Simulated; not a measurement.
The numbers below are computed, except where a source is named.
The bohrium ion Bh+ inside a hard spherical wall (all orbitals vanish at R), configuration held at [Rn] 5f14 6d4 7s2 and not refilled when levels cross. Level of theory: scalar-relativistic Kohn-Sham, PBE, spin-polarised, spherical densities, point nucleus; open shells are filled with parallel spins first (spin-orbit coupling, left out, can overturn this in heavy ions) (a radial shooting solver on a logarithmic mesh with Libxc functionals). Eigenvalues in eV for spin up, with the zero of energy where the potential of the charges vanishes at infinity; a dash marks a level that is unbound or too diffuse for the functional's potential to be trusted. A positive occupied level is held by the wall or, in an anion where self-interaction has pushed it up, behind a barrier. The pressure on the wall is -dE/dV.

| R (bohr) | E (hartree) | kinetic (hartree) | e(6p) | e(5f) | e(7s) | e(6d) | e(7p, empty) | e(7d, empty) | pressure (GPa) |
|---|---|---|---|---|---|---|---|---|---|
| free | -41568.9301 | 53655.876 | -53.761 | -45.712 | -15.787 | -13.876 | -7.379 | - | 0 |
| 12 | -41568.9301 | 53655.876 | -53.761 | -45.712 | -15.787 | -13.876 | -7.377 | -2.043 | < 0.0001 |
| 10 | -41568.9301 | 53655.876 | -53.760 | -45.711 | -15.786 | -13.875 | -7.366 | -1.663 | 0.000538 |
| 8 | -41568.9296 | 53655.883 | -53.736 | -45.686 | -15.766 | -13.853 | -7.241 | -0.467 | 0.0304 |
| 7 | -41568.9274 | 53655.911 | -53.650 | -45.597 | -15.694 | -13.777 | -6.953 | 1.005 | 0.223 |
| 4 | -41568.5304 | 53658.384 | -49.184 | -40.672 | -10.039 | -9.341 | 4.561 | 26.080 | 97.0 |
| 3 | -41566.6411 | 53667.520 | -40.277 | -30.336 | 8.385 | 1.989 | 34.836 | 72.258 | 1120 |
| 2.5 | -41562.7195 | 53685.124 | -28.383 | -17.194 | 39.012 | 18.888 | 79.340 | 131.26 | 4950 |
| 1.5 | -41489.2766 | 53965.319 | 116.94 | 94.203 | 396.79 | 215.26 | 517.24 | 634.06 | 258000 |

Run times: 9 timed runs behind this took 0.36 to 0.62 s of wall time each (median 0.48 s), on one thread (processor not recorded).
